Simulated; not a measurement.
Reactions of `[AlH2][O]C[SiH2][SiH3]`.

Gas-phase electronic energies from the program, PBE0-D4/def2-TZVP geometries. CBS: MP2 limit from def2 TZ/QZ plus the TZ coupled-cluster correction, frozen cores. This one scheme is used for every species. For Se outer-core shells are correlated without core-valence functions, which leaves a few kJ/mol of doubt a bond. Scalar relativity is left out up to krypton. Each species was taken in one conformer, which may not be the lowest. Close contacts that the SMILES don't draw, and that count in the energies: S···Al 2.50 Å in `[AlH2][CH](S)O[SiH3]`.

(1) Order these by ΔE at CCSD(T)/CBS, lowest first. (Best estimate.)
A. `[AlH2][O]C[SiH2][SiH3]` + `[NH2][AlH][SeH]` → `[SiH3][NH][AlH][SeH]` + `[AlH2][O]C[SiH3]`
B. `[AlH2][O]C[SiH2][SiH3]` + `OB(Cl)Cl` → `[SiH3]OB(Cl)Cl` + `[AlH2][O]C[SiH3]`
C. `[AlH2][O]C[SiH2][SiH3]` + `O[SiH2]S` → `[SiH3][SiH2]O[SiH2]S` + `C[O][AlH2]`
D. `[AlH2][O]C[SiH2][SiH3]` + H–F → `FC[SiH2][SiH3]` + `[OH][AlH2]`
E. `[AlH2][O]C[SiH2][SiH3]` + `[SiH3]OCS` → `[AlH2][CH](S)O[SiH3]` + `OC[SiH2][SiH3]`
F. `[AlH2][O]C[SiH2][SiH3]` + `O=C(O)O` → `O=C(O)O[SiH2][SiH3]` + `C[O][AlH2]`
G. `[AlH2][O]C[SiH2][SiH3]` + `CNB[SiH3]` → `CN([SiH3])B[SiH3]` + `[AlH2][O]C[SiH3]`

Largest T1 diagnostic: 0.015, for `O=C(O)O[SiH2][SiH3]`.

Results:

(1) C (-1.18 eV), F (-1.01 eV), B (-0.90 eV), A (-0.56 eV), G (-0.28 eV), D (+0.02 eV), E (+1.32 eV).

Wall times of runs on species here (2 to 15 atoms): PBE0-D4/def2-TZVP relaxation (19 runs), 0.76 to 78 s each on 2 to 4 threads, plus one NVIDIA H100 GPU for one of the runs; PBE0-D4/def2-TZVP vibrational analysis (12 runs), 1.2 s to 3.6 min each on 2 to 4 threads. They ran on various AMD EPYC, Arm Neoverse and Intel Xeon processors (where recorded). Some hosts and some GPUs were shared, and the program was a development build.
